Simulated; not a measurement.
The numbers below are computed, except where a source is named.
Species: Po53+. Configuration: [Ar] 3d10 4s2 4p1.

Code: a radial shooting solver on a logarithmic mesh with Libxc functionals. Model: Dirac Kohn-Sham, LB94 model potential, spin-unpolarised, spherical densities, finite nucleus; open shells fill j = l - 1/2 first; Fermi nuclear charge, rms radius 5.5628 fm.

Energy parts (hartree):
| part | energy |
|---|---|
| kinetic | 23940.8224 |
| electron-nucleus | -47283.9492 |
| Hartree | 3558.8832 |
(The LB94 potential has no energy functional, so no total or exchange-correlation energy is given.)

Orbitals (lengths in bohr, moments of r in powers of bohr; r(90%) holds 90 % of the orbital's charge):
orbital	occ.	eigenvalue (hartree)	r(90%)
1s1/2	2	-3540.318	0.0285
2s1/2	2	-727.9676	0.101
2p1/2	2	-705.2455	0.0883
2p3/2	4	-613.9292	0.100
3s1/2	2	-254.0774	0.243
3p1/2	2	-243.8796	0.234
3p3/2	4	-222.5950	0.255
3d3/2	4	-206.1657	0.229
3d5/2	6	-201.5842	0.234
4s1/2	2	-125.1567	0.463
4p1/2	1	-120.7549	0.460
4p3/2	0	-113.3652	0.489

The highest occupied level is 4p1/2 at -3285.9 eV. The electron density at the nucleus is 3.226e+06 e/bohr^3. For comparison, the ionisation energy in NIST's Atomic Spectra Database is 3268 eV (theoretical). In exact Kohn-Sham theory the highest level is minus the ionisation energy; the functional's error, spin-orbit coupling or QED terms that a run lacks, the filling of open shells and the uncertainty of a tabulated value can all part the two. Summed over all electrons, <r^2> = 0.9129 bohr^2, which gives a Langevin (diamagnetic) susceptibility term of -0.723 x 10^-6 cm^3/mol.

Beside tabulated values, note that spin-unpolarised runs miss the spin-polarisation part of the exchange energy of open shells.

The calculation behind this took 0.06 s (wall time) on one thread (processor not recorded).
